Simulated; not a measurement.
**Abstraction of H: C2H2F2Si + NCO → C2HF2Si + HNCO**

Species: C2H2F2Si `C#C[SiH](F)F`, singlet; NCO (nco radical) `[N]=C=O`, doublet; C2HF2Si `C#C[Si](F)F`, doublet; HNCO (isocyanic acid) `N=C=O`, singlet. A radical takes H: the energy is the difference in strength between the Si–H bond broken and the N–H bond made.

Shapes, held fixed at every level: PBE0-D4/def2-TZVP. Programs: an electronic-structure code. The zero-point and thermal change to 298 K, harmonic and unscaled (PBE0-D4/def2-TZVP), is +6.1 kJ/mol.

(1) Estimate ΔH(298 K) of this reaction.

Results:

(1) The highest level, CCSD(T)/CBS estimate, gives ΔH(298 K) = -52.0 kJ/mol; the levels span -83.0 to -38.1. The column of differences is taken from that level and isn't an error. No measured value is set beside it here. Spin contamination: NCO (⟨S²⟩ up to 0.84). Open shells run unrestricted. The CBS estimate extrapolates MP2 from def2-TZVPP and def2-QZVPP and adds CCSD(T) − MP2 in the triple-zeta set, cores frozen. Core time is wall time times threads, on shared x86 and Arm servers, and rough.

```
               level                    kind  ΔH(298 K) (kJ/mol)  less CCSD(T)/CBS estimate core time (sum over the molecules)
        MP2/def2-SVP     perturbation theory               -83.0                      -31.0                                  –
   PBE-D4/def2-TZVPP                     GGA               -75.0                      -23.0                               39 s
  wB97M-V/def2-TZVPP  range-separated hybrid               -45.9                       +6.1                               98 s
  wB97X-V/def2-TZVPP  range-separated hybrid               -45.5                       +6.5                               71 s
    CCSD(T)/def2-SVP   coupled cluster or CI               -39.5                      +12.5                               29 s
     CCSD/def2-TZVPP   coupled cluster or CI               -38.1                      +13.9                                  –
CCSD(T)/CBS estimate   coupled cluster or CI               -52.0                        0.0                             13 min
```

Wall-clock times with 3 to 7 atoms in the input, where recorded: CCSD(T)/def2-SVP single point (4 runs), 0.55 to 5.5 s each; PBE-D4/def2-TZVPP single point (4 runs), 1.2 to 12 s each; wB97X-V/def2-TZVPP single point (4 runs), 3.2 to 10 s each; wB97M-V/def2-TZVPP single point (4 runs), 4.3 to 17 s each; CCSD(T)/def2-TZVPP single point (4 runs), 3.2 s to 2.4 min each; PBE0-D4/def2-TZVP vibrational analysis (4 runs), 13 to 67 s each. They ran on 2 to 4 threads of Arm Neoverse V1 (where recorded). Each time covers all that its run computed. Some hosts were shared, so the times are rough. The program was a development build.
